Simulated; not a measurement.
Bk II, configuration [Rn] 5f9 7s1. Calculated with a radial shooting solver on a logarithmic mesh with Libxc functionals: scalar-relativistic Kohn-Sham, PBEsol, spin-unpolarised, spherical densities, finite nucleus; Fermi nuclear charge, rms radius 5.82 fm (estimated from 0.836 A^(1/3) + 0.57 fm).

Unscreened Slater integrals over Kohn-Sham orbitals (cm^-1). Empty in this configuration: 6d.

F0(7s,7s): 54802
F0(7s,5f): 69177
G3(7s,5f): 4310.1
F0(7s,6p): 67179
G1(7s,6p): 6996.1
F0(7s,6s): 68801
G0(7s,6s): 2609.6
F0(7s,6d): 58950
G2(7s,6d): 24812
F0(5f,5f): 163490
F2(5f,5f): 79429
F4(5f,5f): 51340
F6(5f,5f): 37516
F0(5f,6p): 131740
F2(5f,6p): 58087
G2(5f,6p): 39537
G4(5f,6p): 28746
F0(5f,6s): 153500
G3(5f,6s): 48471
F0(5f,6d): 84290
F2(5f,6d): 24655
F4(5f,6d): 12653
G1(5f,6d): 14866
G3(5f,6d): 10565
G5(5f,6d): 7792.4
F0(6p,6p): 117640
F2(6p,6p): 64038
F0(6p,6s): 129740
G1(6p,6s): 79145
F0(6p,6d): 81062
F2(6p,6d): 34693
G1(6p,6d): 35678
G3(6p,6d): 22068
F0(6s,6s): 148410
F0(6s,6d): 84118
G2(6s,6d): 15515
F0(6d,6d): 66075
F2(6d,6d): 33629
F4(6d,6d): 21835

Derived for the open shells (J is the average intra-shell exchange parameter used in DFT+U). 5f: F4/F2 = 0.646, F6/F2 = 0.472, J = (286 F2 + 195 F4 + 250 F6)/6435 = 6543 cm^-1.

Timing: the run behind this needed 0.26 s of wall time on one thread (processor not recorded).
